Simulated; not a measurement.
CH7BOSi can be A, `C[SiH2]BO`, or B, `BOC[SiH3]`.

Program: an electronic-structure code. Geometries: PBE0-D4/def2-TZVP. ΔE: electronic, gas phase. CBS: MP2 limit from def2 TZ/QZ plus the TZ coupled-cluster correction, frozen cores. DFT in def2-TZVPP. B3LYP here is the variant with VWN-RPA as its local correlation; programs differ in this. Each species was taken in one conformer, which may not be the lowest.

Problem. Which isomer does CCSD(T)/CBS put lower? Give the gap. (Best estimate.)

Solution. Computed: A, by 84.0 kJ/mol.

Problem. Give E(B) − E(A) in kJ/mol with LDA (SPW92), B2PLYP, BLYP-D4, B3LYP, PBE0-D4, r2SCAN-D4, CCSD/def2-TZVPP. (Estimate.)

Solution. Computed: LDA (SPW92) 85.5, B2PLYP 78.6, BLYP-D4 74.5, B3LYP 77.3, PBE0-D4 89.4, r2SCAN-D4 86.7, CCSD/def2-TZVPP 81.4. None reverses the order clearly.

Problem. Does the order hold for the free energy at 298.15 K (harmonic terms from PBE0-D4)? (Best estimate.)

Solution. Computed: Yes: G(B) − G(A) = +79.1 kJ/mol, for one conformer each.

Largest T1 diagnostic: 0.014.

Leaving LDA and LC-ωPBE aside and taking each functional with its dispersion term where it has one, the values, not all of them listed here, spread over 15.1 kJ/mol, from BLYP-D4 to B97M-V. LDA lies −3.3 kJ/mol from PBE without D4. At CCSD(T), def2-SVP lies −11.4 kJ/mol from the extrapolated value and def2-TZVPP −2.1 kJ/mol.

Wall times of runs on species here (11 atoms): BLYP-D4/def2-TZVPP single point (2 runs), 2.8 to 3.2 s each; CCSD(T)/def2-SVP single point (2 runs), 4.2 to 4.3 s each; B97M-V/def2-TZVPP single point (2 runs), 13 s each; CCSD(T)/def2-TZVPP single point (2 runs), 7.1 to 7.7 min each. They ran on 2 threads of Arm Neoverse V1. The hosts were shared, so the times are rough. The program was a development build.
